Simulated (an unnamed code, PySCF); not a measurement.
C₅H₉NO, charge +1, doublet, at a GFN2-xTB geometry (a state made from the parent by changing its charge; the spin is typed, not shown lowest), with bond 8-1 at 2.4 times its length. Base run: PySCF with CASSCF(5,6)/STO-3G.

PySCF was given this input:
```python
from pyscf import gto, scf, mcscf
import numpy

mol = gto.M(
    atom='''
C     2.083027   -0.156608    0.018366
N     0.713084    0.161100   -0.056959
C     0.156689    1.200322   -0.832215
C    -1.354177    0.980049   -0.836763
C    -1.601957   -0.115541    0.192911
C    -0.256103   -0.680556    0.536263
O     0.048593   -1.629648    1.190219
H     3.570112    1.976171   -0.284048
H     2.374922   -0.871234   -0.767257
H     2.276125   -0.666201    0.968841
H     0.593682    1.233335   -1.840505
H     0.418762    2.175087   -0.384362
H    -1.906113    1.891524   -0.603666
H    -1.684543    0.671228   -1.831768
H    -2.034332    0.271324    1.121950
H    -2.286358   -0.893616   -0.150000
''',
    basis='sto-3g',
    charge=1,
    spin=1,
    verbose=4,
)

mf = scf.ROHF(mol)
mf.kernel()
mc = mcscf.CASSCF(mf, 6, 5)
mc.fix_spin_(ss=0.75)
mc.kernel()
occ = numpy.linalg.eigvalsh(mc.fcisolver.make_rdm1(mc.ci, mc.ncas, mc.nelecas))[::-1]
ss = mc.fcisolver.spin_square(mc.ci, mc.ncas, mc.nelecas)[0]
print('natural occupations', occ.round(4), ' <S^2>', round(ss, 4))
```

Programs used: unnamed code, PySCF; a row that names a program was run with it.

Each row names what was changed in the base input (with any setting that the change needs).

| change | ΔE vs base (mEh) | natural occupations | <S^2> of the state |
|---|---|---|---|
| base | 0.000 | 1.89 1.54 1.00 0.45 0.11 0.00 | 0.75 |
| orbitals = fixed (CASCI) | 90.419 | 1.99 1.82 1.00 0.17 0.01 0.00 | 0.75 |
| orbitals = fixed (CASCI); correction = SC-NEVPT2 | -306.0 | 1.99 1.82 1.00 0.17 0.01 0.00 | 0.75 |
| active space = 7 electrons, 5 orbitals | 51.975 | 2.00 2.00 1.59 1.00 0.41 | 0.75 |
| solver = newton | 0.153 | 1.89 1.55 1.00 0.45 0.11 0.00 | 0.75 |
| active space = 7 electrons, 8 orbitals | -30.835 | 1.98 1.90 1.55 1.00 0.44 0.10 0.02 0.00 | 0.75 |
| active space = 7 electrons, 9 orbitals | -31.166 | 1.98 1.90 1.55 1.00 0.44 0.10 0.02 0.00 0.00 | 0.75 |
| code = unnamed | 0.040 | - | - |
| correction = SC-NEVPT2 | -308.8 | 1.89 1.54 1.00 0.45 0.11 0.00 | 0.75 |
| active space = 7 electrons, 6 orbitals | -1.872 | 2.00 1.89 1.54 1.00 0.45 0.11 | 0.75 |
| active space = 3 electrons, 3 orbitals | 52.693 | 1.58 1.00 0.42 | 0.75 |

Active orbitals are taken around the Fermi level unless the row says otherwise; CASSCF can end in different local minima, and two programs can end on different orbitals. State-averaged rows give the lowest state.

Open shells are given as the SCF converged; they aren't shown to be the lowest states, and a large step between rows can be another state.
